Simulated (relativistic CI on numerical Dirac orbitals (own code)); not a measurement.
## Forbidden transitions in Rg⁷²⁺

Calculated at this level of theory: Dirac-Coulomb-Breit CI, orbitals from a KLI potential per configuration, model QED (radiative potential, 1s self-energy scaled to tabulated hydrogen-like ionisation energies up to Z = 110 and extrapolated), unscaled Slater integrals (own radial code, finite nucleus).

Configuration list (outside the closed core [Ar] 3d10): 4s2 4p6 4d3, 4s2 4p6 4d2 4f, 4s2 4p5 4d4, 4s2 4p5 4d3 4f, 4s 4p6 4d4, 4s 4p6 4d3 4f, 4s2 4p6 4d 4f 5s, 4s2 4p6 4d2 5s, 4s2 4p6 4d2 5p, 4s2 4p5 4d3 5s, 4s2 4p6 4d2 5f, 4s2 4p6 4d 5s 5p, 4s 4p6 4d2 4f 5s, 4p6 4d4 4f, 4s2 4p6 4d2 6s, 4s2 4p6 4d2 6p, 4s2 4p6 4d2 6f, 4s2 4p6 4d2 7p, 4s2 4p6 4d 4f2, 4s2 4p6 4f3, 4s2 4p5 4d 4f3, 4s 4p6 4d 4f3, 4s2 4p6 4f2 5s, 4p6 4d5, 4p5 4d6, 4p5 4d5 4f, 4s2 4p6 4d 5s2, 4s2 4p6 4f 5s2, 4s2 4p5 4d 4f 5s2, 4s 4p6 4d 4f 5s2. Double excitations out of closed p, d and f shells are left out; levels of such configurations are missing from the list, as are those of other unlisted configurations, and high levels can miss mixing partners. These lack a partner that the ground configuration has and come out too high: 4s2 4p6 4d2 5p, 4s2 4p5 4d3 5s, 4s2 4p6 4d2 5f, 4s2 4p6 4d2 6s, 4s2 4p6 4d2 6p.

| λ vac (nm) | Lower | Upper | Type | A (s⁻¹) | gf | Branching (%) |
| --- | --- | --- | --- | --- | --- | --- |
| 6.7092 | 4s2 4p6 4d3 4F_5/2 [2] | 4s2 4p6 4d3 2D_3/2 [17] | M1 | 3.83e+06 | 1.03e-05 | 15.5 |
| 6.8492 | 4s2 4p6 4d3 4P_3/2 [3] | 4s2 4p6 4d3 2D_3/2 [17] | M1 | 1.99e+06 | 5.59e-06 | 8.0 |
| 7.1482 | 4s2 4p6 4d3 4F_7/2 [8] | 4s2 4p6 4d3 2D_5/2 [28] | M1 | 9.50e+06 | 4.37e-05 | 14.2 |
| 7.2104 | 4s2 4p6 4d3 2D_3/2 [1] | 4s2 4p6 4d3 2D_5/2 [7] | M1 | 1.90e+06 | 8.87e-06 | 96.1 |
| 7.3318 | 4s2 4p6 4d3 4F_5/2 [2] | 4s2 4p6 4d3 2F_7/2 [15] | M1 | 7.85e+05 | 5.06e-06 | 5.1 |
| 7.4576 | 4s2 4p6 4d3 4P_3/2 [10] | 4s2 4p6 4d3 2D_5/2 [28] | M1 | 1.90e+07 | 9.51e-05 | 28.4 |
| 7.5500 | 4s2 4p6 4d3 4P_5/2 [11] | 4s2 4p6 4d3 2D_5/2 [28] | M1 | 1.64e+07 | 8.43e-05 | 24.5 |
| 7.6543 | 4s2 4p6 4d3 2H_9/2 [4] | 4s2 4p6 4d3 2F_7/2 [15] | M1 | 4.90e+06 | 3.44e-05 | 31.6 |
| 7.6548 | 4s2 4p6 4d3 2G_7/2 [5] | 4s2 4p6 4d3 2F_5/2 [16] | M1 | 8.67e+06 | 4.57e-05 | 42.2 |
| 7.6660 | 4s2 4p6 4d3 4F_5/2 [2] | 4s2 4p6 4d3 4P_5/2 [11] | M1 | 3.66e+06 | 1.94e-05 | 10.3 |
| 7.6869 | 4s2 4p6 4d3 2G_7/2 [5] | 4s2 4p6 4d3 2F_7/2 [15] | M1 | 6.63e+06 | 4.70e-05 | 42.7 |
| 7.7636 | 4s2 4p6 4d3 4F_5/2 [2] | 4s2 4p6 4d3 4P_3/2 [10] | M1 | 1.47e+07 | 5.30e-05 | 25.1 |
| 7.7897 | 4s2 4p6 4d3 2D_5/2 [7] | 4s2 4p6 4d3 2D_3/2 [17] | M1 | 1.83e+07 | 6.65e-05 | 74.0 |
| 7.7928 | 4s2 4p6 4d3 4P_3/2 [10] | 4s2 4p6 4d3 2P_3/2 [24] | M1 | 2.26e+07 | 8.23e-05 | 36.1 |
| 7.8493 | 4s2 4p6 4d3 4P_3/2 [3] | 4s2 4p6 4d3 4P_5/2 [11] | M1 | 2.11e+07 | 1.17e-04 | 59.4 |
| 7.8685 | 4s2 4p6 4d2 4f 4I°_13/2 [108] | 4s2 4p6 4d2 4f 4I°_15/2 [211] | M1 | 2.15e+07 | 3.19e-04 | 53.8 |
| 7.8937 | 4s2 4p6 4d3 4P_5/2 [11] | 4s2 4p6 4d3 2P_3/2 [24] | M1 | 1.99e+07 | 7.45e-05 | 31.8 |
| 7.9048 | 4s2 4p6 4d3 2F_7/2 [15] | 4s2 4p6 4d3 2D_5/2 [28] | M1 | 6.22e+06 | 3.50e-05 | 9.3 |
| 7.9072 | 4s2 4p6 4d3 2P_1/2 [12] | 4s2 4p6 4d3 2P_3/2 [24] | M1 | 1.55e+07 | 5.80e-05 | 24.7 |
| 7.9092 | 4s2 4p6 4d3 4F_7/2 [8] | 4s2 4p6 4d3 2G_9/2 [19] | M1 | 3.36e+07 | 3.15e-04 | 55.0 |
| 7.9391 | 4s2 4p6 4d3 2F_5/2 [16] | 4s2 4p6 4d3 2D_5/2 [28] | M1 | 1.05e+07 | 5.93e-05 | 15.6 |
| 7.9516 | 4s2 4p6 4d3 4P_3/2 [3] | 4s2 4p6 4d3 4P_3/2 [10] | M1 | 3.54e+07 | 1.34e-04 | 60.5 |
| 7.9549 | 4s2 4p6 4d3 2H_9/2 [4] | 4s2 4p6 4d3 2H_11/2 [13] | M1 | 1.21e+07 | 1.38e-04 | 99.4 |
| 7.9798 | 4s2 4p5 4d4 4I°_13/2 [54] | 4s2 4p5 4d4 4I°_15/2 [143] | M1 | 1.29e+07 | 1.96e-04 | 43.7 |
| 8.0389 | 4s2 4p6 4d3 2D_3/2 [1] | 4s2 4p6 4d3 4P_1/2 [6] | M1 | 9.53e+06 | 1.85e-05 | 98.5 |
| 8.0464 | 4s2 4p6 4d3 4P_1/2 [6] | 4s2 4p6 4d3 2P_1/2 [12] | M1 | 3.77e+07 | 7.31e-05 | 93.1 |
| 8.0551 | 4s2 4p6 4d3 2G_7/2 [5] | 4s2 4p6 4d3 4P_5/2 [11] | M1 | 1.31e+06 | 7.66e-06 | 3.7 |
| 8.1127 | 4s2 4p6 4d3 4F_9/2 [9] | 4s2 4p6 4d3 2G_9/2 [19] | M1 | 2.43e+07 | 2.40e-04 | 39.8 |
| 8.1299 | 4s2 4p6 4d3 4F_5/2 [2] | 4s2 4p6 4d3 4F_7/2 [8] | M1 | 4.45e+07 | 3.53e-04 | 80.2 |
| 8.1403 | 4s2 4p5 4d4 2K°_15/2 [57] | 4s2 4p5 4d4 4I°_15/2 [143] | M1 | 1.35e+07 | 2.15e-04 | 46.0 |
| 8.1684 | 4s2 4p6 4d3 4P_1/2 [6] | 4s2 4p6 4d3 4P_3/2 [10] | M1 | 6.26e+06 | 2.51e-05 | 10.7 |
| 8.2605 | 4s2 4p6 4d3 2D_3/2 [1] | 4s2 4p6 4d3 4P_3/2 [3] | M1 | 2.61e+07 | 1.07e-04 | 99.8 |
| 8.3037 | 4s2 4p6 4d3 2H_9/2 [4] | 4s2 4p6 4d3 4F_9/2 [9] | M1 | 2.11e+07 | 2.18e-04 | 63.8 |
| 8.3421 | 4s2 4p6 4d3 2G_7/2 [5] | 4s2 4p6 4d3 4F_9/2 [9] | M1 | 1.19e+07 | 1.24e-04 | 35.9 |
| 8.4737 | 4s2 4p6 4d3 2D_3/2 [1] | 4s2 4p6 4d3 4F_5/2 [2] | M1 | 3.38e+07 | 2.18e-04 | 100.0 |
| 8.4758 | 4s2 4p6 4d3 2H_11/2 [13] | 4s2 4p6 4d3 2G_9/2 [19] | M1 | 2.36e+06 | 2.55e-05 | 3.9 |
| 8.5689 | 4s2 4p6 4d3 2G_7/2 [5] | 4s2 4p6 4d3 4F_7/2 [8] | M1 | 1.08e+07 | 9.48e-05 | 19.4 |
| 8.5763 | 4s2 4p5 4d4 2I°_13/2 [65] | 4s2 4p5 4d4 4I°_15/2 [143] | M1 | 2.83e+06 | 4.99e-05 | 9.6 |
| 8.6012 | 4s2 4p6 4d3 2D_5/2 [7] | 4s2 4p6 4d3 2F_5/2 [16] | M1 | 1.11e+07 | 7.40e-05 | 54.1 |
| 8.6418 | 4s2 4p6 4d3 2D_5/2 [7] | 4s2 4p6 4d3 2F_7/2 [15] | M1 | 3.04e+06 | 2.72e-05 | 19.6 |
| 8.7837 | 4s2 4p6 4d3 2D_3/2 [17] | 4s2 4p6 4d3 2D_5/2 [28] | M1 | 5.04e+06 | 3.50e-05 | 7.5 |
| 8.8102 | 4s2 4p6 4d2 4f 2K°_15/2 [125] | 4s2 4p6 4d2 4f 4I°_15/2 [211] | M1 | 8.35e+06 | 1.56e-04 | 20.9 |
| 8.9158 | 4s2 4p6 4d2 4f 4I°_11/2 [43] | 4s2 4p6 4d2 4f 4I°_13/2 [108] | M1 | 2.43e+07 | 4.06e-04 | 3.9 |
| 9.1099 | 4s2 4p6 4d3 2D_5/2 [7] | 4s2 4p6 4d3 4P_5/2 [11] | M1 | 9.28e+06 | 6.93e-05 | 26.1 |
| 9.5736 | 4s2 4p6 4d2 4f 2I°_13/2 [134] | 4s2 4p6 4d2 4f 4I°_15/2 [211] | M1 | 8.83e+06 | 1.94e-04 | 22.1 |

Terms are leading LS components. Brackets give the number of a level in order of energy, since labels repeat. The list gives strong lines, with weight on those to low levels, among the lowest 400 of 9109 levels, so that lines to higher ones, which can be the strongest, are missing. Levels whose partners in the same complex of configurations lie outside the list can be far off, and so can their lines. Rates are taken at the computed energies, electric ones in the length gauge.

At this charge energies of transitions that change n are usually good to better than 1 %, and those within a shell (Δn = 0) to a few per cent.

LS names give the leading component of a level, which can be under half, so a name can repeat, a term be missing and a line seem to break the LS rules.

Cost: the calculation behind this took 25 s of wall time on one thread of Arm Neoverse N1. The host was shared, so the time is rough.
